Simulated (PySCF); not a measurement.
CH$_{6}$N, charge +1, singlet, at a GFN2-xTB geometry; PBE0/cc-pVDZ, IEF-PCM(2-propanol) (PySCF).

Here is a job for PySCF.
```python
from pyscf import gto, scf, dft, solvent

mol = gto.Mole()
mol.atom = '''
    C     0.01083306    0.77896196    0.01718417
    N    -0.00980468   -0.70501536   -0.01555288
    H    -1.00520895    1.16711175    0.00210253
    H    -0.51586148   -1.07647662    0.79977181
    H    -0.47723789   -1.04020507   -0.86877347
    H     0.50617443    1.12581341    0.92137446
    H     0.54711375    1.16425966   -0.84721029
    H     0.94865455   -1.07916738   -0.00149988
'''
mol.basis = 'cc-pvdz'
mol.charge = 1
mol.verbose = 4
mol.build()

mf = dft.RKS(mol)
mf.xc = 'pbe0'
mf = mf.PCM()
mf.with_solvent.method = 'IEF-PCM'
mf.with_solvent.eps = 19.264
mf.kernel()
mf.analyze()
```

It wrote (shortened):

```
PySCF version 2.14.0

[INPUT] verbose = 4
[INPUT] num. atoms = 8
[INPUT] num. electrons = 18
[INPUT] charge = 1
[INPUT] spin (= nelec alpha-beta = 2S) = 0
[INPUT] symmetry False subgroup None
[INPUT] Mole.unit = angstrom
[INPUT] Symbol           X                Y                Z      unit          X                Y                Z       unit  Magmom
[INPUT]  1 C      0.010833060000   0.778961960000   0.017184170000 AA    0.020471516491   1.472024765854   0.032473374978 Bohr   0.0
[INPUT]  2 N     -0.009804680000  -0.705015360000  -0.015552880000 AA   -0.018528159939  -1.332285944012  -0.029390683648 Bohr   0.0
[INPUT]  3 H     -1.005208950000   1.167111750000   0.002102530000 AA   -1.899569613462   2.205521564262   0.003973205869 Bohr   0.0
[INPUT]  4 H     -0.515861480000  -1.076476620000   0.799771810000 AA   -0.974836915413  -2.034245991297   1.511349683048 Bohr   0.0
[INPUT]  5 H     -0.477237890000  -1.040205070000  -0.868773470000 AA   -0.901848908365  -1.965702695684  -1.641743922588 Bohr   0.0
[INPUT]  6 H      0.506174430000   1.125813410000   0.921374460000 AA    0.956531043958   2.127479012263   1.741145387569 Bohr   0.0
[INPUT]  7 H      0.547113750000   1.164259660000  -0.847210290000 AA    1.033895146484   2.200131895279  -1.600995418013 Bohr   0.0
[INPUT]  8 H      0.948654550000  -1.079167380000  -0.001499880000 AA    1.792697286323  -2.039330790764  -0.002834362420 Bohr   0.0

nuclear repulsion = 48.0327128851165
number of shells = 28
number of NR pGTOs = 94
number of NR cGTOs = 58
basis = cc-pvdz
ecp = {}

******** <class 'pyscf.solvent._attach_solvent.PCMRKS'> ********
method = PCMRKS
initial guess = minao
damping factor = 0
level_shift factor = 0
DIIS = <class 'pyscf.scf.diis.CDIIS'>
diis_start_cycle = 1
diis_space = 8
diis_damp = 0
SCF conv_tol = 1e-09
SCF conv_tol_grad = None
SCF max_cycles = 50
direct_scf = True
direct_scf_tol = 1e-13
XC library pyscf.dft.libxc version 7.1.2
    S. Lehtola, C. Steigemann, M. J. T. Oliveira, and M. A. L. Marques,  SoftwareX 7, 1–5 (2018)
XC functionals = pbe0
    C. Adamo and V. Barone,  J. Chem. Phys. 110, 6158 (1999)
    M. Ernzerhof and G. E. Scuseria,  J. Chem. Phys. 110, 5029 (1999)
radial grids:
    Treutler-Ahlrichs [JCP 102, 346 (1995); DOI:10.1063/1.469408] (M4) radial grids

becke partition: Becke, JCP 88, 2547 (1988); DOI:10.1063/1.454033
pruning grids: <function nwchem_prune>
grids dens level: 3
symmetrized grids: False
atomic radii adjust function: <function treutler_atomic_radii_adjust>
small_rho_cutoff = 0
******** <class 'pyscf.solvent.pcm.PCM'> (In testing) ********

WARN: PCM is an experimental feature. It is still in testing.
Features and APIs may be changed in the future.

lebedev_order = 29 (302 grids per sphere)
eps = 19.264
frozen = False
Set gradient conv threshold to 3.16228e-05
Initial guess from minao.
tot grids = 86872
PCM E_diel = -0.000218966641566229
Solvent Energy = -0.000218966641566229
init E= -96.400358425767
  HOMO = -0.409861887334657  LUMO = 0.0164018362629745  gap/eV = 11.59923
PCM E_diel = -0.116553089329919
Solvent Energy = -0.116553089329919
cycle= 1 E= -96.2035973881036  delta_E= 0.197  |g|= 0.179  |ddm|= 2.21
  HOMO = -0.425849609714176  LUMO = 0.0212961506402927  gap/eV = 12.16746
PCM E_diel = -0.112384390529604
Solvent Energy = -0.112384390529604
cycle= 2 E= -96.2071353060245  delta_E= -0.00354  |g|= 0.171  |ddm|= 0.276
  HOMO = -0.433907163035562  LUMO = 0.0308608437776856  gap/eV = 12.64698
PCM E_diel = -0.113319702750852
Solvent Energy = -0.113319702750852
cycle= 3 E= -96.2132566500311  delta_E= -0.00612  |g|= 0.0269  |ddm|= 0.11
  HOMO = -0.433995622901825  LUMO = 0.0319638544388661  gap/eV = 12.67940
PCM E_diel = -0.113349350346013
Solvent Energy = -0.113349350346013
cycle= 4 E= -96.2133911047567  delta_E= -0.000134  |g|= 0.0044  |ddm|= 0.0167
  HOMO = -0.43270872396026  LUMO = 0.0324220705363021  gap/eV = 12.65685
PCM E_diel = -0.113353608389073
Solvent Energy = -0.113353608389073
cycle= 5 E= -96.2133953291551  delta_E= -4.22e-06  |g|= 0.00163  |ddm|= 0.00396
  HOMO = -0.432886909631546  LUMO = 0.0323559013451842  gap/eV = 12.65990
PCM E_diel = -0.113341392762691
Solvent Energy = -0.113341392762691
cycle= 6 E= -96.2133959750623  delta_E= -6.46e-07  |g|= 0.000122  |ddm|= 0.00117
  HOMO = -0.432885568579619  LUMO = 0.0323478167381031  gap/eV = 12.65965
PCM E_diel = -0.113341627505734
Solvent Energy = -0.113341627505734
cycle= 7 E= -96.213395978447  delta_E= -3.38e-09  |g|= 1.41e-05  |ddm|= 7.52e-05
  HOMO = -0.43288770001949  LUMO = 0.0323482237707644  gap/eV = 12.65971
PCM E_diel = -0.113341723337286
Solvent Energy = -0.113341723337286
cycle= 8 E= -96.2133959784906  delta_E= -4.36e-11  |g|= 6.35e-07  |ddm|= 9.57e-06
  HOMO = -0.432887823406429  LUMO = 0.0323481990515626  gap/eV = 12.65972
PCM E_diel = -0.113341721728812
Solvent Energy = -0.113341721728812
Extra cycle  E= -96.2133959784906  delta_E=    0  |g|= 1.88e-07  |ddm|= 1.11e-06
converged SCF energy = -96.2133959784906
**** SCF Summaries ****
Total Energy =                         -96.213395978490638
Nuclear Repulsion Energy =              48.032712885116524
One-electron Energy =                 -218.317247278829598
Two-electron Energy =                   74.184480136951237
Two-electron Coulomb Energy =           88.376211086544302
DFT Exchange-Correlation Energy =      -14.191730949593060
HOMO-LUMO gap [eV] =                    12.659716997513810
**** MO energy ****
MO #1   energy= -14.5291180364164  occ= 2
MO #2   energy= -10.2945946467531  occ= 2
MO #3   energy= -1.03507190533604  occ= 2
MO #4   energy= -0.751274797421892 occ= 2
MO #5   energy= -0.602993235880162 occ= 2
MO #6   energy= -0.602977380918009 occ= 2
MO #7   energy= -0.520312608262276 occ= 2
MO #8   energy= -0.432891952653491 occ= 2
MO #9   energy= -0.432887823406429 occ= 2
MO #10  energy= 0.0323481990515626 occ= 0
MO #11  energy= 0.0934855458215647 occ= 0
MO #12  energy= 0.10106080883918   occ= 0
MO #13  energy= 0.10107890949078   occ= 0
MO #14  energy= 0.145504529513931  occ= 0
MO #15  energy= 0.145509833758793  occ= 0
MO #16  energy= 0.165934355292941  occ= 0
MO #17  energy= 0.39322535204535   occ= 0
 ** Mulliken pop on meta-lowdin orthogonal AOs  **
 ** Mulliken pop  **
 ** Mulliken atomic charges  **
charge of    0C =     -0.20184
charge of    1N =     -0.16425
charge of    2H =      0.14685
charge of    3H =      0.30853
charge of    4H =      0.30854
charge of    5H =      0.14684
charge of    6H =      0.14684
charge of    7H =      0.30849

WARN: System has nonzero charge 1; the dipole moment is origin-dependent.
Location of origin: [0. 0. 0.]

Dipole moment(X, Y, Z, Debye): -0.03876, -2.75714, -0.06101
```
